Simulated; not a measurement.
All-electron atom: Xe3+ in [Kr] 4d8 5s2 5p3 4f2 (not the ground configuration). Method: scalar-relativistic Kohn-Sham, LDA (Slater exchange, Perdew-Wang correlation), spin-polarised, spherical densities, point nucleus; open shells are filled with parallel spins first (spin-orbit coupling, left out, can overturn this in heavy ions); computed with a radial shooting solver on a logarithmic mesh with Libxc functionals.

Local quantities along the radius. ELF = 1/(1 + alpha^2) is the electron localisation function; alpha = (tau - tau_W)/tau_unif compares the Pauli kinetic energy density with that of the uniform gas (summed over spins). tau is taken from the large components.

```
   r/bohr * ELF (the largest magnitude, 0.999, reaches the edge; | marks zero)
 0.001649 |                                                      *
 0.001905 |                                                      *
   0.0022 |                                                      *
  0.00254 |                                                      *
 0.002957 |                                                      *
 0.003415 |                                                      *
 0.003944 |                                                      *
 0.004555 |                                                      *
 0.005261 |                                                      *
 0.006075 |                                                      *
 0.007016 |                                                      *
 0.008103 |                                                      *
 0.009358 |                                                      *
  0.01081 |                                                      *
  0.01248 |                                                     *
  0.01441 |                                                     *
  0.01665 |                                                   *
  0.01923 |                                                 *
   0.0222 |                                            *
  0.02564 |                                    *
  0.02985 |                          *
  0.03448 |                   *
  0.03982 |                 *
  0.04598 |                   *
   0.0531 |                         *
  0.06133 |                                *
  0.07083 |                                      *
   0.0818 |                                        *
  0.09447 |                                       *
   0.1091 |                                 *
    0.126 |                       *
   0.1455 |                 *
    0.168 |                   *
   0.1941 |                           *
   0.2241 |                                    *
   0.2589 |                                         *
   0.3013 |                                        *
    0.348 |                               *
   0.4019 |                *
   0.4642 |          *
   0.5361 |                  *
   0.6191 |                                  *
    0.715 |                                        *
   0.8257 |                                      *
   0.9536 |                              *
    1.101 |                    *
    1.272 |               *
    1.469 |                    *
    1.696 |                             *
    1.959 |                                   *
    2.263 |                                 *
    2.613 |                         *
    3.042 |           *
    3.513 |  *
    4.057 |*
    4.686 *
    5.411 *
    6.249 *
```

On this mesh the ELF has minima near r = 0.040, 0.15, 0.46, 1.3 bohr, which separate the shells, and maxima near 0.082 (0.75), 0.26 (0.76), 0.71 (0.74), 2.0 (0.65).

Self-consistent cycle (total energy in hartree, residual of the potential): 1: -7427.287756, 9e+00; 2: -7431.952141, 5e+00; 3: -7433.258027, 4e-01; 4: -7433.249599, 4e-01; 5: -7433.277633, 9e-02; 6: -7433.280755, 9e-03; 7: -7433.280784, 1e-04; 8: -7433.280787, 5e-04; 9: -7433.280786, 4e-05; 10: -7433.280786, 2e-05; 11: -7433.280786, 6e-06; 12: -7433.280786, 4e-07; 13: -7433.280786, 5e-09.

Time and hardware: the calculation behind this took 0.27 s (wall time) on one thread of AMD EPYC 7R43. The host was shared with other jobs, which can slow a run.
